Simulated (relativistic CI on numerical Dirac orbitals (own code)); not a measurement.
# Md24+: sensitivity of the levels to the model

Base calculation: Dirac-Coulomb-Breit CI, KLI orbitals optimised for each configuration, model QED (radiative potential, 1s self-energy scaled to tabulated hydrogen-like ionisation energies), unscaled Slater integrals.

CI space (outside the closed core [Kr] 4d10 4f14): 5s²5p⁶5d⁹, 5s²5p⁶5d⁸5f, 5s²5p⁵5d¹⁰, 5s²5p⁶5d⁸6s, 5s²5p⁶5d⁸5g, 5s5p⁶5d¹⁰, 5s²5p⁵5d⁹5f, 5s²5p⁶5d⁸6p, 5s²5p⁶5d⁷5f6s, 5s²5p⁶5d⁷6s6p, 5s²5p⁵5d⁹5g, 5s²5p⁶5d⁸6d, 5s5p⁶5d⁹5f, 5s²5p⁵5d⁹6s, 5s²5p⁶5d⁷6s², 5s²5p⁶5d⁶5f6s², 5s²5p⁶5d⁶5g6s², 5s²5p⁵5d⁷5f6s². Double excitations out of closed p, d and f shells are left out; levels of such configurations are missing from the list, as are those of other unlisted configurations, and high levels can miss mixing partners.

Variants: (1) valence Slater integrals scaled by 0.9; (2) configuration mixing switched off; (3) Breit term removed. Shifts of the energy above 5s²5p⁶5d⁹ ²D5/2, in cm⁻¹, for the lowest level and the first level of each name with at least 55 % of one term (blank where a level changes its place among those of its configuration and J or its character, or is not in the variant):

```csv
Level,Base,Δ(1),Δ(2),Δ(3)
5s²5p⁶5d⁹ ²D5/2,0,0,0,0
5s²5p⁶5d⁹ ²D3/2,149269,-337,-1435,+2386
5s²5p⁵5d¹⁰ ²P°3/2,1168317,+9566,+93541,+4111
5s²5p⁶5d⁸6s ⁴F9/2,1214165,+310,-10128,-1465
5s²5p⁶5d⁸6s ²F7/2,1229130,-1161,-9667,-1479
5s²5p⁶5d⁸5f ⁴I°15/2,1241112,+3015,-7630,+3448
5s²5p⁶5d⁸5f ⁴H°13/2,1252110,+1981,-8183,+3355
5s²5p⁶5d⁸5f ⁴F°3/2,1338447,+4749,-9860,+4327
5s²5p⁶5d⁸6s ⁴F7/2,1361919,+197,-10058,+910
5s²5p⁶5d⁸6s ⁴F5/2,1363936,+147,-9940,+895
5s²5p⁶5d⁸5f ⁴I°11/2,1364768,+2165,-8359,+4700
5s²5p⁶5d⁸5f ²K°13/2,1378758,+988,-7789,+4947
5s²5p⁶5d⁸6s ⁴P3/2,1382425,-1663,-9744,+810
5s²5p⁶5d⁸6s ²P3/2,1395134,-2947,-9492,+828
```

At this charge energies of transitions that change n are usually good to better than 1 %, and those within a shell (Δn = 0) to a few per cent.

Ionisation energy from the two ground configurations alone: base 689.859 eV; valence Slater integrals scaled by 0.9 690.035 eV; Breit term removed 690.157 eV. The NIST ASD value (theoretical) is 690 eV.

LS names give the leading component of a level, which can be under half, so a name can repeat, a term be missing and a line seem to break the LS rules.

Run times: 4 timed runs behind this took 2.4 to 2.8 s of wall time each, on one thread of Arm Neoverse V2. The hosts were shared, so the times are rough.
